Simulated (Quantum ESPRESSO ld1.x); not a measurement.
The numbers below are computed, except where a source is named.
The iodine ion I5+, configuration [Kr] 4d10 5s2.

Level of theory: scalar-relativistic Kohn-Sham, LDA (Slater exchange, Perdew-Zunger correlation), spin-polarised, spherical densities, point nucleus (ld1.x of Quantum ESPRESSO 7.5).

Energy parts (eV):
| part | energy |
|---|---|
| total | -193338.34 |
| kinetic | 202902.32 |
| electron-nucleus | -465121.12 |
| Hartree | 73597.73 |
| exchange-correlation | -4717.27 |

Orbitals (lengths in bohr, moments of r in powers of bohr; r(90%) holds 90 % of the orbital's charge):
orbital	occ.	eigenvalue (eV)	r(90%)	<r>
1s	2	-33009.1	0.0490	0.02725
2s	2	-5151.64	0.181	0.1173
2p	6	-4632.58	0.167	0.1025
3s	2	-1086.81	0.462	0.3145
3p	6	-918.579	0.469	0.3124
3d	10	-665.894	0.454	0.2887
4s	2	-239.030	1.07	0.7388
4p	6	-186.085	1.16	0.7897
4d	10	-108.640	1.38	0.9087
5s	2	-69.5835	2.47	1.737

The highest occupied level is 5s at -69.583 eV. Summed over all electrons, <r^2> = 23.85 bohr^2, which gives a Langevin (diamagnetic) susceptibility term of -18.9 x 10^-6 cm^3/mol. The density falls to 0.001 e/bohr^3 at r = 3.06 bohr. For comparison, the ionisation energy in NIST's Atomic Spectra Database is 74.4 eV (semi-empirical). In exact Kohn-Sham theory the highest level is minus the ionisation energy, but local and semilocal functionals leave it too shallow, through self-interaction and a potential that decays too fast; potentials with the right tail come closer.

Cost: the calculation behind this took 0.73 s of wall time on one thread (processor not recorded).
